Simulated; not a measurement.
**A relaxation, step by step**

C$_{5}$H$_{15}$OSi, doublet, PBE0-D4/def2-TZVP. Settings:

```yaml
hamiltonian: {xc: pbe0, dispersion: d4}
relax: {f_tol: 0.005, max_steps: 200}
```

Start, a step off a saddle point along its unstable mode:

H1  (1.406, -0.373, 0.139)
C2  (0.912, -0.962, -0.142)
Si3  (-0.877, -0.412, 0.175)
C4  (-1.135, 1.181, -0.791)
C5  (-1.007, -0.056, 2.013)
C6  (-2.168, -1.673, -0.329)
O7  (2.419, 0.943, 0.531)
C8  (2.925, 1.303, -0.688)
H9  (1.064, -1.186, -1.229)
H10  (1.132, -1.921, 0.372)
H11  (-0.389, 1.928, -0.505)
H12  (-1.047, 1.009, -1.868)
H13  (-2.124, 1.610, -0.604)
H14  (-0.235, 0.656, 2.318)
H15  (-1.980, 0.364, 2.278)
H16  (-0.866, -0.969, 2.598)
H17  (-3.178, -1.308, -0.123)
H18  (-2.034, -2.610, 0.217)
H19  (-2.105, -1.896, -1.398)
H20  (2.165, 1.646, -1.403)
H21  (3.579, 0.553, -1.149)
H22  (3.543, 2.173, -0.414)
(Å)

```csv
step,energy less the last (meV),largest force component (eV/Å)
1,2566.9,16.683
3,70.2,0.657
5,16.8,0.125
7,3.8,0.116
9,1.4,0.042
11,1.1,0.010
13,0.9,0.007
15,0.8,0.016
17,0.6,0.029
19,0.4,0.041
21,0.2,0.012
23,0.1,0.027
25,0.0,0.007
27,0.0,0.010
28,0.0,0.004
```

Step 9, positions (Å) and forces (eV/Å):

```csv
atom,x,y,z,Fx,Fy,Fz
H1,1.599,-0.834,0.303,-0.005,-0.010,-0.002
C2,0.756,-1.398,-0.107,0.004,0.002,-0.002
Si3,-0.864,-0.505,0.209,-0.027,-0.015,-0.011
C4,-0.914,1.101,-0.760,0.021,0.004,0.001
C5,-1.018,-0.127,2.038,0.001,0.003,0.002
C6,-2.286,-1.605,-0.334,0.007,-0.009,0.010
O7,2.370,1.621,0.467,-0.005,-0.002,-0.009
C8,2.941,1.697,-0.761,0.006,-0.026,-0.042
H9,0.930,-1.541,-1.178,0.000,0.002,0.006
H10,0.756,-2.385,0.363,0.002,0.017,0.002
H11,-0.133,1.781,-0.409,-0.015,0.000,-0.008
H12,-0.765,0.928,-1.830,-0.005,-0.002,0.016
H13,-1.878,1.603,-0.636,0.013,-0.003,0.001
H14,-0.201,0.522,2.364,-0.004,-0.004,0.003
H15,-1.960,0.382,2.260,0.008,-0.003,-0.001
H16,-0.983,-1.040,2.639,0.000,0.005,-0.007
H17,-3.252,-1.122,-0.162,0.010,0.001,-0.001
H18,-2.284,-2.550,0.217,-0.004,0.010,-0.007
H19,-2.218,-1.842,-1.400,-0.001,0.002,0.000
H20,2.217,1.901,-1.565,0.026,-0.006,0.037
H21,3.579,0.833,-1.002,-0.026,0.039,0.011
H22,3.610,2.580,-0.716,-0.005,-0.008,-0.001
```

Last step (28):

```xyz
22
angstrom
H 1.6092 -0.7518 0.4704
C 0.8031 -1.3459 0.0314
Si -0.8546 -0.4986 0.2646
C -0.8674 1.1429 -0.6436
C -1.1462 -0.1991 2.0921
C -2.2142 -1.5970 -0.4198
O 2.4222 1.6999 0.3191
C 2.8992 1.6756 -0.9501
H 1.0276 -1.4951 -1.0288
H 0.8110 -2.3277 0.5130
H -0.1138 1.8203 -0.2329
H -0.6616 1.0087 -1.7095
H -1.8415 1.6317 -0.5535
H -0.3637 0.4407 2.5090
H -2.1078 0.2920 2.2649
H -1.1455 -1.1378 2.6529
H -3.1965 -1.1328 -0.2965
H -2.2362 -2.5634 0.0915
H -2.0685 -1.7885 -1.4866
H 2.2041 2.1080 -1.6840
H 3.2514 0.6830 -1.2650
H 3.7897 2.3350 -0.9386
```

Hardware: 4 CPU threads of an AMD EPYC 7R13 and a share of one NVIDIA H100, shared host. Wall time 91 s; peak host memory 1.1 GiB.
